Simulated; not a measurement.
Ideal-gas functions of FGeH₃O₂, SMILES `[OH][GeH]([OH])[F]` at 298.15 K and 1 bar, from a frequency run at PBE0-D4/def2-TZVP.

Molar mass 126.63 g/mol, point group C1 (symmetry number 1), electronic degeneracy 1, moments of inertia 84.718, 92.172, 142.622 u Å². Harmonic wavenumbers (cm⁻¹, unscaled): 136, 195, 228, 272, 303, 692, 705, 723, 742, 766, 916, 938, 2241, 3886, 3890.

Use S(trans) = R[1.5 ln M + 2.5 ln T − 1.1517]; rotational temperatures θ = 24.2544 K / I; S(rot) = R[ln(√π/σ · √(T³/θAθBθC)) + 1.5]; for each mode x = 1.438777 ν̃/T, S = R[x/(eˣ − 1) − ln(1 − e⁻ˣ)] and H = RT x/(eˣ − 1); 1 cm⁻¹ = 0.0119627 kJ/mol; R = 8.31446 J/(mol·K).

Task: By hand: the entropy, in J/(mol·K).

Result: Translation 169.2. Rotation: θ = 0.2863, 0.2631, 0.1701 K, giving 106.4. Vibration, mode by mode: 11.96, 9.12, 7.93, 6.63, 5.86, 1.32, 1.26, 1.17, 1.09, 0.99, 0.55, 0.50, 0.00, 0.00, 0.00, in all 48.4. Electronic 0.0. Sum 324.0 J/(mol·K).

Task: By hand: H − E and G − E in kJ/mol, counted from the electronic energy.

Result: Zero-point energy ½ × 16633 × 0.0119627 = 99.5; thermal vibration 8.5; translation, rotation and pV give 4 RT = 9.9. H − E = 117.9 kJ/mol, and G − E = 117.9 − 298.15 × 324.0/1000 = 21.3 kJ/mol.

Vibration gives 15 % of the entropy, 12.0 J/(mol·K) of it from the mode under 150 cm⁻¹: soft modes count most, and the harmonic formula is weakest for them. The sum counts one conformer and one mirror image; others add a mixing term.

Wall times of runs on this molecule (7 atoms): PBE0-D4/def2-TZVP relaxation, 22 s; PBE0-D4/def2-TZVP vibrational analysis, 80 s. They ran on 2 threads (processor not recorded). The program was a development build.
